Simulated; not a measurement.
NbCp2Me(CH2) (C12H15Nb) was relaxed with PBE-D4 (def2-SVP) in these states: charge -1 doublet, neutral singlet. The geometries follow in no particular order.

In the def2 sets Nb takes a core potential; there is no spin–orbit coupling.

A:

```csv
atom,x (Å),y (Å),z (Å)
Nb1,0.0444,-0.0753,-0.1404
C2,0.3888,-1.5521,1.7297
C3,0.7499,-0.2433,2.1917
C4,1.8945,0.1766,1.4647
C5,2.2444,-0.8619,0.5477
C6,1.3258,-1.9440,0.7265
H7,-0.4383,-2.1630,2.1093
H8,0.2233,0.3399,2.9569
H9,2.4113,1.1351,1.5780
H10,3.0740,-0.8302,-0.1669
H11,1.3365,-2.9006,0.1941
C12,-1.8055,0.6870,-1.5278
C13,-1.7872,1.5493,-0.3862
C14,-2.0670,0.7649,0.7629
C15,-2.2620,-0.5906,0.3366
C16,-2.1236,-0.6342,-1.0835
H17,-1.6086,0.9914,-2.5615
H18,-1.5815,2.6245,-0.3958
H19,-2.1037,1.1264,1.7977
H20,-2.5157,-1.4400,0.9811
H21,-2.2397,-1.5223,-1.7128
C22,1.0300,1.9210,-0.6072
H23,0.6077,2.3432,-1.5404
H24,2.1145,1.7792,-0.7834
H25,0.9050,2.6745,0.2017
C26,0.6169,-0.9252,-1.8656
H27,0.0176,-0.9220,-2.7979
H28,1.5483,-1.5083,-2.0093
```

B:

| atom | x (Å) | y (Å) | z (Å) |
| --- | --- | --- | --- |
| Nb1 | 0.013 | -0.070 | 0.133 |
| C2 | -2.213 | 0.064 | -0.622 |
| C3 | -1.747 | 1.410 | -0.829 |
| C4 | -1.425 | 1.936 | 0.458 |
| C5 | -1.745 | 0.969 | 1.452 |
| C6 | -2.243 | -0.212 | 0.798 |
| H7 | -2.570 | -0.619 | -1.402 |
| H8 | -1.593 | 1.910 | -1.793 |
| H9 | -0.978 | 2.918 | 0.648 |
| H10 | -1.586 | 1.089 | 2.528 |
| H11 | -2.635 | -1.111 | 1.287 |
| C12 | 1.450 | -2.080 | -0.398 |
| C13 | 2.089 | -0.898 | -0.858 |
| C14 | 1.263 | -0.300 | -1.884 |
| C15 | 0.119 | -1.151 | -2.050 |
| C16 | 0.222 | -2.232 | -1.097 |
| H17 | 1.788 | -2.705 | 0.435 |
| H18 | 3.035 | -0.495 | -0.479 |
| H19 | 1.513 | 0.588 | -2.478 |
| H20 | -0.688 | -1.008 | -2.779 |
| H21 | -0.523 | -3.020 | -0.926 |
| C22 | 1.459 | 1.664 | 0.568 |
| H23 | 2.468 | 1.266 | 0.818 |
| H24 | 1.142 | 2.249 | 1.458 |
| H25 | 1.580 | 2.375 | -0.287 |
| C26 | 0.493 | -0.717 | 2.043 |
| H27 | 1.540 | -0.894 | 2.392 |
| H28 | -0.230 | -0.925 | 2.863 |

Q: Judge from the bond lengths which geometry belongs to which state (an estimate).

A: A is the neutral singlet (Nb1–C12 2.435 Å, Nb1–C6 2.426 Å, Nb1–C16 2.429 Å); B is the charge -1 doublet (Nb1–C12 2.527 Å, Nb1–C6 2.356 Å, Nb1–C16 2.497 Å).

The restricted singlet is unstable towards broken spin symmetry in Hartree–Fock (as tested in another run); at PBE-D4/def2-SVP this wasn't settled. At PBE-D4/def2-SVP the highest occupied level of the relaxed charge -1 doublet lies above zero (up to 2.27 eV). By energy differences, losing it releases 0.51 eV (each at its own geometry, to the charge 0 singlet, at PBE0-D4/def2-TZVP).

Of two timed runs behind this (PBE-D4/def2-SVP relaxation; inputs of 28 atoms), the shorter took 49 s of wall time and the longer 93 s, on one NVIDIA H100 GPU, with 2 threads of AMD EPYC 7R13. Launch command: `dft run in.yaml --threads 2 --pin off --events-out ev --progress --plain --max-ram 32768MiB --backend cuda --devices 0, --max-vram 18GiB`. The hosts and some GPUs were shared, so the times are rough. The program was a development build.
